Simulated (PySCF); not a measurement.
Several starts with the same atoms were relaxed. [PbH3]−. Multiplicity 1 throughout.

Calculation: B3LYP-D3(BJ)/def2-SVPD with def2 ECPs, restricted, density fitting as run in PySCF.

|  | start | first stationary point | final structure | point group | ΔE (kcal/mol) |
|---|---|---|---|---|---|
| A | trigonal planar | first-order saddle (D3h; trigonal planar; against the end: H–Pb 1.74 against 1.90 Å; sorted bond angles differing by up to 29°) | same bonds, pyramidal, angles summing to 274° | C3v | 0.0 |
| B | pyramidal, angles summing to 284° | minimum | same bonds, pyramidal, angles summing to 274° | C3v | 0.0 |
| C | T-shaped | minimum | same bonds, pyramidal, angles summing to 274° | C3v | 0.0 |

A symmetric start tends to keep its symmetry and may stop on a saddle point; such points were followed down their imaginary modes. ΔE is the electronic energy of the final structure above the lowest one found. Bonds are judged by distance (1.2 times the sum of covalent radii, 1.32 for bridging hydrogen, 1.5 where pieces are held stiffly; atoms across a flat four-ring of two O, N, S or halogen bridges, and doubly bridged s-block atoms, are not joined). These are local relaxations, not a global search.
Spin–orbit coupling is left out, which matters for heavy atoms.
C: The run left the plane of its flat start without a push: numerical noise or an electronic solution of lower symmetry broke it.
